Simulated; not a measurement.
F4+, configuration [He] 2s1.5 2p1.5 (fractional occupations, a model configuration). All-electron calculation, Dirac Kohn-Sham, Wu-Cohen GGA, spin-unpolarised, spherical densities, finite nucleus; open shells fill j = l - 1/2 first; Fermi nuclear charge, rms radius 2.8976 fm. Program: a radial shooting solver on a logarithmic mesh with Libxc functionals.

Unscreened Slater integrals over Kohn-Sham orbitals (cm^-1). Large and small components are both included. Empty in this configuration: 2p3/2.

integral           value
F0(2p1/2,2p1/2)   258650
F0(2p1/2,2s1/2)   245070
G1(2p1/2,2s1/2)   146430
F0(2p1/2,1s1/2)   357350
G1(2p1/2,1s1/2)    50957
F0(2p1/2,2p3/2)   258480
G2(2p1/2,2p3/2)   121580
F0(2s1/2,2s1/2)   236050
F0(2s1/2,1s1/2)   331340
G0(2s1/2,1s1/2)    28589
F0(2s1/2,2p3/2)   244930
G1(2s1/2,2p3/2)   146450
F0(1s1/2,1s1/2)  1174800
F0(1s1/2,2p3/2)   356790
G1(1s1/2,2p3/2)    50840
F0(2p3/2,2p3/2)   258300
F2(2p3/2,2p3/2)   121580

Timing: the calculation behind this took 0.04 s of wall time on one thread (processor not recorded).
